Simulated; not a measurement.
Species: La II. Configuration: [Xe] 5d2. All-electron calculation, scalar-relativistic Kohn-Sham, LDA (Slater exchange, Perdew-Wang correlation), spin-polarised, spherical densities, point nucleus; open shells are filled with parallel spins first (spin-orbit coupling, left out, can overturn this in heavy ions). Program: a radial shooting solver on a logarithmic mesh with Libxc functionals.

Unscreened Slater integrals over Kohn-Sham orbitals (cm^-1). They are taken over the spin-up orbitals.

integral,value
"F0(5d,5d)",69168
"F2(5d,5d)",35454
"F4(5d,5d)",23194
"F0(5d,5p)",82160
"F2(5d,5p)",37730
"G1(5d,5p)",42616
"G3(5d,5p)",26161
"F0(5d,5s)",84990
"G2(5d,5s)",25721
"F0(5d,4d)",91578
"F2(5d,4d)",16265
"F4(5d,4d)",6538.1
"G0(5d,4d)",3400.0
"G2(5d,4d)",4049.9
"G4(5d,4d)",3325.9
"F0(5p,5p)",108640
"F2(5p,5p)",58344
"F0(5p,5s)",116310
"G1(5p,5s)",77523
"F0(5p,4d)",136040
"F2(5p,4d)",38852
"G1(5p,4d)",11159
"G3(5p,4d)",10808
"F0(5s,5s)",126340
"F0(5s,4d)",154450
"G2(5s,4d)",17421
"F0(4d,4d)",257340
"F2(4d,4d)",130880
"F4(4d,4d)",87448

Derived for the open shells (J is the average intra-shell exchange parameter used in DFT+U). 5d: Racah B = F2/49 - 5 F4/441 = 460.6 cm^-1, C = 35 F4/441 = 1841 cm^-1, C/B = 4.00, F4/F2 = 0.654, J = (F2 + F4)/14 = 4189 cm^-1.

Time and hardware: the calculation behind this needed 0.3 s (wall time) on one thread (processor not recorded).
